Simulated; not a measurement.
Neutral copper, configuration [Ar] 3d10 4s1. Calculated with a radial shooting solver on a logarithmic mesh with Libxc functionals: non-relativistic Kohn-Sham, PBE, spin-polarised, spherical densities, point nucleus; open shells are filled with parallel spins first.

Normalised radial functions P(r) = r R(r), r in bohr:

r	3d up
0.003432	0.0000
0.005202	0.0000
0.007886	0.0001
0.01195	0.0004
0.01798	0.0012
0.02725	0.0039
0.04131	0.0119
0.06262	0.0343
0.09417	0.0897
0.1427	0.2131
0.2164	0.4334
0.328	0.7215
0.4933	0.9393
0.7478	0.9343
1.134	0.7170
1.718	0.4472
2.584	0.2347
3.917	0.0938
5.938	0.0251
9.001	0.0035

3d up: eigenvalue -5.226 eV, 0 radial nodes, <r> = 1.05 bohr, 90 % of the charge inside 1.93 bohr.

The calculation behind this took 0.3 s on one thread (processor not recorded).
